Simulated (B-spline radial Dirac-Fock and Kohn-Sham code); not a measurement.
# The free flerovium atom: differential elastic cross section for electrons at 1.77 keV

The computed values come from an atomic code on a B-spline grid: relativistic (Dirac) partial waves in the static field of the Dirac-Fock atom with Furness-McCarthy exchange, without polarisation or absorption potentials.

```tsv
θ (°)	dσ/dΩ (a₀²/sr)	Sherman function
5	80.5	0.001
10	15.1	0.004
15	4.48	-0.003
20	2.07	-0.025
25	1.14	-0.043
30	0.712	-0.025
35	0.508	0.038
40	0.395	0.112
45	0.310	0.155
50	0.228	0.143
55	0.152	0.049
60	0.0954	-0.174
65	0.0716	-0.421
70	0.0836	-0.351
75	0.118	-0.132
80	0.153	0.032
85	0.163	0.149
90	0.139	0.256
95	0.0881	0.398
100	0.0346	0.673
105	0.00583	0.718
110	0.0198	-0.821
115	0.0743	-0.433
120	0.147	-0.272
125	0.203	-0.191
130	0.214	-0.143
135	0.171	-0.113
140	0.0925	-0.099
145	0.0211	-0.146
150	0.00574	-0.345
155	0.0827	-0.057
160	0.258	-0.034
165	0.500	-0.023
170	0.749	-0.014
175	0.936	-0.007
```

The total elastic cross section is 9.88 a₀², the first transport cross section 1.87 a₀² and the second, weighted with (3/2) sin²θ, 1.91 a₀². The mean deflection is ⟨1 − cos θ⟩ = 0.189, and 7.8 % of the collisions scatter beyond 90°.

On this grid of angles the cross section has minima near 65°, 105°, 150°, from interference among the few low partial waves with large phase shifts.
